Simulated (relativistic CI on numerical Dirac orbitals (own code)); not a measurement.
Forbidden transitions in Fr⁹⁺

Computed by Dirac-Coulomb-Breit CI, orbitals from a KLI potential per configuration, model QED, unscaled Slater integrals (own radial code, finite nucleus).

Configurations in the expansion (outside the closed core [Kr] 4d10 4f14): 5s²5p⁶5d¹⁰, 5s²5p⁶5d⁹6s, 5s²5p⁶5d⁹5f, 5s²5p⁶5d⁹6p, 5s²5p⁶5d⁹5g, 5s²5p⁶5d⁹6d, 5s²5p⁵5d¹⁰5f, 5s²5p⁶5d⁹7s, 5s²5p⁶5d⁹7p, 5s²5p⁶5d⁹6f, 5s²5p⁶5d⁹7d, 5s²5p⁵5d¹⁰5g, 5s²5p⁶5d⁹8s, 5s²5p⁵5d¹⁰6s, 5s²5p⁶5d⁹8p, 5s²5p⁶5d⁹7f, 5s5p⁶5d¹⁰5f, 5s²5p⁵5d¹⁰6p, 5s5p⁶5d¹⁰5g, 5s²5p⁵5d¹⁰6d. Double excitations out of closed p, d and f shells are left out; levels of such configurations are missing from the list, as are those of other unlisted configurations, and high levels can miss mixing partners.

| λ vac (Å) | Lower | Upper | Type | A (s⁻¹) | gf | Branching (%) |
| --- | --- | --- | --- | --- | --- | --- |
| 262.63 | 5s²5p⁶5d¹⁰ ¹S0 [1] | 5s²5p⁶5d⁹6s ¹D2 [5] | E2 | 2.39e+05 | 1.24e-05 | 99.5 |
| 294.25 | 5s²5p⁶5d¹⁰ ¹S0 [1] | 5s²5p⁶5d⁹6s ³D2 [3] | E2 | 1.38e+05 | 8.94e-06 | 100.0 |
| 505.96 | 5s²5p⁶5d⁹6p ³F°3 [7] | 5s²5p⁶5d⁹5f ¹H°5 [32] | E2 | 5.02e+02 | 2.12e-07 | 17.3 |
| 512.31 | 5s²5p⁶5d⁹6p ³P°2 [6] | 5s²5p⁶5d⁹5f ³H°4 [31] | E2 | 4.00e+02 | 1.41e-07 | 2.2 |
| 524.68 | 5s²5p⁶5d⁹6p ³F°3 [7] | 5s²5p⁶5d⁹5f ³H°4 [31] | E2 | 9.65e+02 | 3.58e-07 | 5.4 |
| 658.71 | 5s²5p⁶5d⁹6p ³F°2 [8] | 5s²5p⁶5d⁹5f ³H°4 [31] | E2 | 9.10e+03 | 5.33e-06 | 50.5 |
| 667.25 | 5s²5p⁶5d⁹6p ³F°3 [7] | 5s²5p⁶5d⁹5f ³H°5 [22] | E2 | 1.02e+04 | 7.51e-06 | 98.7 |
| 740.52 | 5s²5p⁶5d⁹6p ³F°4 [10] | 5s²5p⁶5d⁹5f ¹H°5 [32] | E2 | 1.04e+02 | 9.39e-08 | 3.6 |
| 815.38 | 5s²5p⁶5d⁹6p ¹D°2 [11] | 5s²5p⁶5d⁹5f ³H°4 [31] | E2 | 4.05e+02 | 3.63e-07 | 2.2 |
| 963.38 | 5s²5p⁶5d⁹6p ³F°4 [10] | 5s²5p⁶5d⁹5f ³G°5 [27] | E2 | 7.08e+02 | 1.08e-06 | 46.2 |
| 1077.3 | 5s²5p⁶5d⁹6p ³D°3 [13] | 5s²5p⁶5d⁹5f ³G°5 [27] | E2 | 8.09e+02 | 1.55e-06 | 52.7 |
| 1114.1 | 5s²5p⁶5d⁹6p ³F°3 [15] | 5s²5p⁶5d⁹5f ¹H°5 [32] | E2 | 1.02e+03 | 2.08e-06 | 35.0 |
| 1174.3 | 5s²5p⁶5d⁹6p ³F°4 [10] | 5s²5p⁶5d⁹5f ³H°6 [21] | E2 | 7.93e+02 | 2.13e-06 | 99.8 |
| 2004.6 | 5s²5p⁶5d⁹5f ³H°6 [21] | 5s²5p⁶5d⁹5f ¹H°5 [32] | M1 | 1.08e+03 | 7.15e-06 | 37.1 |
| 2455.6 | 5s²5p⁶5d⁹5f ³H°5 [22] | 5s²5p⁶5d⁹5f ³H°4 [31] | M1 | 8.20e+02 | 6.67e-06 | 4.6 |
| 2802.1 | 5s²5p⁶5d⁹6s ³D2 [3] | 5s²5p⁶5d⁹6s ³D1 [4] | M1 | 9.85e+02 | 3.48e-06 | 99.9 |
| 3201.2 | 5s²5p⁶5d⁹5f ³G°5 [27] | 5s²5p⁶5d⁹5f ¹H°5 [32] | M1 | 1.56e+02 | 2.64e-06 | 5.4 |

Terms are leading LS components. Brackets give the number of a level in order of energy, since labels repeat. The list gives strong lines, with weight on those to low levels, among the lowest 183 of 223 levels, so that lines to higher ones, which can be the strongest, are missing. Levels whose partners in the same complex of configurations lie outside the list can be far off, and so can their lines. Rates are taken at the computed energies, electric ones in the length gauge.

At this charge transitions that keep the count of f electrons are usually good to a few per cent. Levels and lines within the n = 5 or 6 shells can be off by up to 10 % or somewhat more, and those that change n by about 2 %, since core polarisation is missing. Levels that differ in their count of f electrons can be misplaced by several ten thousand cm⁻¹, since the correlation energy of f electrons is missing or only estimated; rates across such gaps can be off by orders of magnitude.

**Question.** From the table, what is the radiative lifetime of 5s²5p⁶5d⁹5f ¹H°5?

**Answer.** The listed rates from this level add up to about 2.86e+03 s⁻¹, 98 % of its decay; with all channels τ = 3.44e-04 s.

LS names give the leading component of a level, which can be under half, so a name can repeat, a term be missing and a line seem to break the LS rules.

The calculation behind this took 2.5 s of wall time on one thread of Intel Xeon 6975P-C (Granite Rapids). The host was shared, so the time is rough.
